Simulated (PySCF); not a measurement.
Choosing a molecule for a target property.

All species are isolated and taken at one optimised geometry, non-relativistic unless stated. Electronic properties by PySCF.

The conformers computed, where there is a choice (atom-mapped SMILES and torsion angles):
- `[CH3:1][O:2][C@@H:3]([CH3:4])[Si@H:5]([Cl:6])[C:7]([CH3:8])=[O:9]`: C1–O2–C3–C4 77°, O2–C3–Si5–Cl6 64°, C3–Si5–C7–C8 81°
- `[CH:1]#[C:2][C:3](=[O:4])[c:5]1[cH:6][cH:7][cH:8][cH:9][n:10]1`: C2–C3–C5–C6 180°
- `[F:1][C:2]([F:3])([F:4])[C:5]([F:6])([F:7])[F:8]`: F1–C2–C5–F6 -60°
- `[CH3:1][CH2:2][CH2:3][CH2:4][n:5]1[cH:6][cH:7][cH:8][c:9]1[C:10]#[N:11]`: C1–C2–C3–C4 177°, C2–C3–C4–N5 62°, C3–C4–N5–C6 76°

Task: Wanted: HOMO–LUMO gap below 5.4 eV (PBE0/pcSseg-1) and dipole moment above 2 D (PBE0/pcSseg-1), at GFN2-xTB geometries. Which candidate meets both?
A. `FC(F)(F)C(F)(F)F`
B. `CCCCn1cccc1C#N`
C. `Cl[Si@@H]([C@@H](OC)C)C(=O)C`
D. `C#CC(=O)c1ccccn1`

Result: D. Computed values:
| species | HOMO–LUMO gap | dipole moment |
| --- | --- | --- |
| C#CC(=O)c1ccccn1 | 5.14 eV | 3.54 D |
| Cl[Si@@H]([C@@H](OC)C)C(=O)C | 5.64 eV | 3.11 D |
| CCCCn1cccc1C#N | 6.08 eV | 4.41 D |
| FC(F)(F)C(F)(F)F | 13.60 eV | 0.00 D |

Cost: 4 timed runs behind this (PBE0/pcSseg-1 NMR shielding; inputs of 8 to 23 atoms) needed 10 to 94 s of wall time each, on one thread of Arm Neoverse V1 (where recorded). Some hosts were shared, so the times are rough.
